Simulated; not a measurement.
`CB(O)[SiH2][SiH3]` + `CI` → `[SiH3]CI` + `CB(O)[SiH3]`  (formal exchange of groups at the Si–Si bond)

Isolated molecules relaxed with PBE0-D4/def2-TZVP; ΔE leaves out vibrations. CCSD(T)/CBS is the MP2 limit (def2-TZVPP, def2-QZVPP) plus CCSD(T) − MP2 in def2-TZVPP, frozen cores. Functionals use def2-TZVPP. B3LYP here is the variant with VWN-RPA as its local correlation; programs differ in this. Elements past krypton have def2 core potentials. For I outer-core shells are correlated without core-valence functions, which leaves a few kJ/mol of doubt a bond. One conformer a species, not always the lowest.

| level | ΔE (kJ/mol) | difference from CCSD(T)/CBS |
| --- | --- | --- |
| r2SCAN-D4 | 19.2 | 9.3 |
| PBE0-D4 | 22.8 | 12.9 |
| B3LYP-D4 | 14.9 | 5.0 |
| ωB97M-V | 8.6 | -1.3 |
| PBE | 25.2 | 15.3 |
| PBE0 | 22.3 | 12.4 |
| B3LYP | 15.0 | 5.1 |
| HF/def2-TZVPP | 6.0 | -3.9 |
| MP2/def2-TZVPP | 5.0 | -4.9 |
| SCS-MP2/def2-TZVPP | 3.9 | -6.0 |
| CCSD/def2-TZVPP | 10.4 | 0.5 |
| CCSD(T)/def2-TZVPP | 11.2 | 1.3 |
| HF/def2-QZVPP | 5.2 | -4.7 |
| MP2/def2-QZVPP | 4.0 | -5.9 |
| HF/CBS(def2) | 5.1 | -4.8 |
| MP2/CBS(def2) | 3.7 | -6.2 |
| CCSD(T)/CBS | 9.9 | 0 |

Largest T1 diagnostic among the species: 0.014.

CCSD(T)/CBS has its own doubt, a few kJ/mol and more with outer-core shells, so smaller differences from it don't rank the levels.

Wall-clock times of runs on species here (5 to 14 atoms): PBE0-D4/def2-TZVPP single point (4 runs), 0.6 to 3.8 s each; B97M-V/def2-TZVPP single point (3 runs), 2.4 to 11 s each; MP2/def2-QZVPP single point (3 runs), 19 to 36 s each; CCSD(T)/def2-TZVPP single point (4 runs), 5.5 s to 7.2 min each. They ran on 2 to 4 threads of various Arm Neoverse and Intel Xeon processors. The hosts were shared, and the program was a development build.
